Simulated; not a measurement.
The mercury ion Hg3+, configuration [Xe] 4f14 5d8.5 6p0.5 (fractional occupations, a model configuration). Calculated with a radial shooting solver on a logarithmic mesh with Libxc functionals: Dirac Kohn-Sham, LDA (Slater exchange, Perdew-Wang correlation), spin-unpolarised, spherical densities, point nucleus; open shells are shared between the two j in proportion to 2j + 1.

Unscreened Slater integrals over Kohn-Sham orbitals (hartree). Large and small components are both included. Empty in this configuration: 6s1/2.

F0(6p3/2,6p3/2): 0.32883
F2(6p3/2,6p3/2): 0.18130
F0(6p3/2,6p1/2): 0.34144
G2(6p3/2,6p1/2): 0.18344
F0(6p3/2,5d5/2): 0.39784
F2(6p3/2,5d5/2): 0.13621
G1(6p3/2,5d5/2): 0.056291
G3(6p3/2,5d5/2): 0.048399
F0(6p3/2,5d3/2): 0.39968
F2(6p3/2,5d3/2): 0.13239
G1(6p3/2,5d3/2): 0.050511
G3(6p3/2,5d3/2): 0.044602
F0(6p3/2,6s1/2): 0.36054
G1(6p3/2,6s1/2): 0.21924
F0(6p1/2,6p1/2): 0.35645
F0(6p1/2,5d5/2): 0.42608
G3(6p1/2,5d5/2): 0.065717
F0(6p1/2,5d3/2): 0.42830
G1(6p1/2,5d3/2): 0.074363
F0(6p1/2,6s1/2): 0.37964
G1(6p1/2,6s1/2): 0.25622
F0(5d5/2,5d5/2): 0.64954
F2(5d5/2,5d5/2): 0.33960
F4(5d5/2,5d5/2): 0.22619
F0(5d5/2,5d3/2): 0.65969
F2(5d5/2,5d3/2): 0.34463
G2(5d5/2,5d3/2): 0.34412
G4(5d5/2,5d3/2): 0.22932
F0(5d5/2,6s1/2): 0.47683
G2(5d5/2,6s1/2): 0.11451
F0(5d3/2,5d3/2): 0.67043
F2(5d3/2,5d3/2): 0.35054
F0(5d3/2,6s1/2): 0.48001
G2(5d3/2,6s1/2): 0.10577
F0(6s1/2,6s1/2): 0.41015

Time and hardware: the run behind this took 0.19 s on one thread (processor not recorded).
